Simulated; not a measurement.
Reactions of ClFH$_{4}$OSi$_{2}$ (`O[SiH](F)[SiH2]Cl`).

Calculated with an electronic-structure code (gas phase, PBE0-D4/def2-TZVP geometries, no zero-point term in ΔE). CCSD(T)/CBS adds triple-zeta CCSD(T) − MP2 to the extrapolated MP2 energy (def2 sets, frozen cores). This one scheme is used for every species. Functionals use def2-TZVPP. B3LYP here is the variant with VWN-RPA as its local correlation; programs differ in this. No spin–orbit coupling; open shells (•) take unrestricted orbitals. One conformer a species, not always the lowest.

| reaction | B3LYP-D4 (kJ/mol) | PBE-D4 (kJ/mol) | ωB97M-V (kJ/mol) | r2SCAN-D4 (kJ/mol) | CCSD(T)/CBS(def2) (kJ/mol) |
| --- | --- | --- | --- | --- | --- |
| `O[SiH](F)[SiH2]Cl` + CH₃OH → `CO[SiH2][SiH](O)F` + HCl | 9 | 20 | 13 | 15 | 11 |
| `O[SiH](F)[SiH2]Cl` → `[OH]`• + `F[SiH][SiH2]Cl`• | 534 | 540 | 557 | 533 | 562 |
| `O[SiH](F)[SiH2]Cl` + H₂O → `O[SiH](O)[SiH2]Cl` + H–F | 47 | 46 | 47 | 48 | 45 |
| `O[SiH](F)[SiH2]Cl` + H–F → `O[SiH](F)F` + `[SiH3]Cl` | -172 | -148 | -180 | -175 | -175 |
| `O[SiH](F)[SiH2]Cl` + H₂ → `O[SiH2][SiH2]Cl` + H–F | 133 | 125 | 133 | 137 | 129 |
| `O[SiH](F)[SiH2]Cl` + H₂S → `O[SiH](F)[SiH2]S` + HCl | 33 | 26 | 34 | 31 | 32 |
| `O[SiH](F)[SiH2]Cl` + `N[Si](F)(F)Cl` → `F[Si](F)(Cl)N[SiH2]Cl` + `O[SiH2]F` | -76 | -57 | -82 | -72 | -81 |
| `O[SiH](F)[SiH2]Cl` + `C=C[SiH2]O` → `C=C[Si@@H](O)[Si@@H](O)F` + `[SiH3]Cl` | 3 | 4 | 5 | 5 | 4 |
| `O[SiH](F)[SiH2]Cl` + H₂ → `F[SiH2][SiH2]Cl` + H₂O | 93 | 89 | 94 | 98 | 90 |
| `O[SiH](F)[SiH2]Cl` → `O[Si]F` + `[SiH3]Cl` | 117 | 128 | 108 | 140 | 124 |

Largest T1 diagnostic: 0.015, for `O[Si]F`.

Wall-clock times of runs on species here (2 to 14 atoms): PBE-D4/def2-TZVPP single point (22 runs), 0.1 to 6.5 s each on 2 to 4 threads, plus one NVIDIA H100 GPU for 3 of the runs; PBE0-D4/def2-TZVP vibrational analysis (16 runs), 0.15 s to 4.7 min each on 2 to 4 threads, plus one NVIDIA H100 GPU for one of the runs. They ran on AMD EPYC 7R13 or Arm Neoverse V1 (where recorded). Some hosts and some GPUs were shared with other jobs. The program was a development build.
